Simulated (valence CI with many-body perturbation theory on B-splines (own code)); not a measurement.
Level structure of Sg LVI

Calculated by configuration interaction combined with many-body perturbation theory (CI+MBPT): five valence electrons over a frozen Dirac-Fock core [Kr] 4d10, a basis of 7 s, 7 p, 7 d, 7 f, 4 g, 2 h functions for each j, with the one-electron correlation potential Σ1, the two-electron term Σ2, the three-electron term Σ3, Breit, model QED; selected CI, second order for the rest (own B-spline code, finite nucleus).

The last digits are not significant, and no measured levels were compared; by estimate large intervals hold to a few tenths of a per cent, small ones and those within an open d or f shell to about a per cent. Among the levels kept, up to 470 cm⁻¹ of a level comes from second order outside the variational space, and about a tenth of that is noise between levels of different J, which matters for small intervals. Only levels of the ground parity were solved; by the run's estimate the other parity begins above the list, which can be wrong where configurations are misplaced. The start configuration was taken from a lighter ion of the sequence.

Levels 1 to 45 of 50, with energies above the lowest level, (4f5/2^5) J=5/2. "Leading %" is the weight of the configuration and term that name the level; weights of strongly mixed levels are sums over their largest components and can fall short. In the jj column 3d3/2^4 stands for four electrons in 3d with j = 3/2.

```tsv
No.	Configuration	Term	J	E (eV)	Leading %	Second component	Leading jj
1	4f⁵	⁴G°	5/2	0.000	34	22 % 4f⁵ ²F°	4f5/2^5 (97 %)
2	4f⁵	⁴G°	7/2	26.833	39	37 % 4f⁵ ⁶H°	4f5/2^4 4f7/2 (98 %)
3	4f⁵	⁶H°	5/2	28.465	30	15 % 4f⁵ ⁴D°	4f5/2^4 4f7/2 (96 %)
4	4f⁵	⁴F°	3/2	29.478	38	29 % 4f⁵ ⁶F°	4f5/2^4 4f7/2 (98 %)
5	4f⁵	⁴D°	1/2	31.832	36	33 % 4f⁵ ⁶F°	4f5/2^4 4f7/2 (96 %)
6	4f⁵	²L°	15/2	32.561	30	23 % 4f⁵ ²K°	4f5/2^4 4f7/2 (98 %)
7	4f⁵	²H°	9/2	33.799	24	18 % 4f⁵ ⁶H°	4f5/2^4 4f7/2 (94 %)
8	4f⁵	²I°	11/2	35.400	20	20 % 4f⁵ ⁴I°	4f5/2^4 4f7/2 (96 %)
9	4f⁵	²K°	13/2	36.162	23	21 % 4f⁵ ⁴L°	4f5/2^4 4f7/2 (95 %)
10	4f⁵	²G°	7/2	38.333	20	14 % 4f⁵ ⁶F°	4f5/2^4 4f7/2 (89 %)
11	4f⁵	²H°	9/2	41.393	18	17 % 4f⁵ ²G°	4f5/2^4 4f7/2 (90 %)
12	4f⁵	²D°	5/2	43.602	19	18 % 4f⁵ ²F°	4f5/2^4 4f7/2 (92 %)
13	4f⁵	²H°	11/2	45.176	24	20 % 4f⁵ ⁴G°	4f5/2^4 4f7/2 (90 %)
14	4f⁵	⁴P°	3/2	46.274	26	21 % 4f⁵ ²P°	4f5/2^4 4f7/2 (96 %)
15	4f⁵	⁶H°	9/2	57.653	40	20 % 4f⁵ ⁴G°	4f5/2^3 4f7/2^2 (94 %)
16	4f⁵	⁴D°	7/2	58.615	28	22 % 4f⁵ ²F°	4f5/2^4 4f7/2 (88 %)
17	4f⁵	⁶F°	5/2	59.035	34	25 % 4f⁵ ²F°	4f5/2^3 4f7/2^2 (96 %)
18	4f⁵	⁴M°	15/2	60.091	35	32 % 4f⁵ ⁴I°	4f5/2^3 4f7/2^2 (98 %)
19	4f⁵	⁶F°	7/2	60.480	22	18 % 4f⁵ ²G°	4f5/2^3 4f7/2^2 (90 %)
20	4f⁵	⁴F°	3/2	60.641	45	32 % 4f⁵ ⁶F°	4f5/2^3 4f7/2^2 (97 %)
21	4f⁵	⁶H°	11/2	60.787	40	23 % 4f⁵ ⁴K°	4f5/2^3 4f7/2^2 (92 %)
22	4f⁵	²P°	1/2	61.095	48	45 % 4f⁵ ⁶F°	4f5/2^3 4f7/2^2 (95 %)
23	4f⁵	⁴L°	13/2	61.697	31	28 % 4f⁵ ⁶H°	4f5/2^3 4f7/2^2 (94 %)
24	4f⁵	⁴M°	17/2	62.195	51	20 % 4f⁵ ²L°	4f5/2^3 4f7/2^2 (99 %)
25	4f⁵	⁴F°	5/2	63.807	18	17 % 4f⁵ ⁴P°	4f5/2^3 4f7/2^2 (91 %)
26	4f⁵	⁴G°	7/2	64.683	37	16 % 4f⁵ ⁴H°	4f5/2^3 4f7/2^2 (94 %)
27	4f⁵	⁶F°	9/2	65.156	27	24 % 4f⁵ ⁴I°	4f5/2^3 4f7/2^2 (90 %)
28	4f⁵	⁴L°	15/2	65.991	47	22 % 4f⁵ ⁴K°	4f5/2^3 4f7/2^2 (97 %)
29	4f⁵	²N°	19/2	66.270	38	27 % 4f⁵ ⁴M°	4f5/2^3 4f7/2^2 (97 %)
30	4f⁵	²N°	21/2	66.288	46	35 % 4f⁵ ²O°	4f5/2^3 4f7/2^2 (99 %)
31	4f⁵	⁴P°	3/2	66.423	38	22 % 4f⁵ ⁶P°	4f5/2^3 4f7/2^2 (96 %)
32	4f⁵	⁴H°	9/2	66.576	34	21 % 4f⁵ ⁴G°	4f5/2^3 4f7/2^2 (95 %)
33	4f⁵	²M°	17/2	67.143	52	28 % 4f⁵ ²L°	4f5/2^3 4f7/2^2 (99 %)
34	4f⁵	²H°	11/2	67.277	25	23 % 4f⁵ ⁴I°	4f5/2^3 4f7/2^2 (96 %)
35	4f⁵	⁴K°	13/2	67.383	31	25 % 4f⁵ ²K°	4f5/2^3 4f7/2^2 (97 %)
36	4f⁵	²K°	13/2	68.180	32	23 % 4f⁵ ⁴K°	4f5/2^3 4f7/2^2 (97 %)
37	4f⁵	⁴I°	9/2	69.359	23	21 % 4f⁵ ⁴F°	4f5/2^3 4f7/2^2 (96 %)
38	4f⁵	⁶F°	11/2	69.379	26	23 % 4f⁵ ⁴G°	4f5/2^3 4f7/2^2 (86 %)
39	4f⁵	⁴G°	5/2	70.026	38	25 % 4f⁵ ⁴F°	4f5/2^3 4f7/2^2 (94 %)
40	4f⁵	²K°	15/2	71.367	41	23 % 4f⁵ ²L°	4f5/2^3 4f7/2^2 (97 %)
41	4f⁵	²F°	7/2	71.703	24	23 % 4f⁵ ⁴F°	4f5/2^3 4f7/2^2 (93 %)
42	4f⁵	⁴G°	5/2	72.492	42	20 % 4f⁵ ⁶P°	4f5/2^3 4f7/2^2 (96 %)
43	4f⁵	²H°	11/2	72.944	34	23 % 4f⁵ ²I°	4f5/2^3 4f7/2^2 (96 %)
44	4f⁵	²D°	3/2	73.862	30	18 % 4f⁵ ⁴F°	4f5/2^3 4f7/2^2 (97 %)
45	4f⁵	⁴H°	7/2	73.864	34	30 % 4f⁵ ²G°	4f5/2^3 4f7/2^2 (96 %)
```

Where two levels of one J and parity lie close, their mixing, g and order are uncertain.

The ionisation energy to 4f⁴ ³H4 of the next ion comes out as 3262.9 eV. All 50 levels together are meant to be complete up to 77.849 eV.

Timing: the run behind this needed 7.7 min on one thread of Arm Neoverse V2. The host was shared with other jobs, which can slow a run.
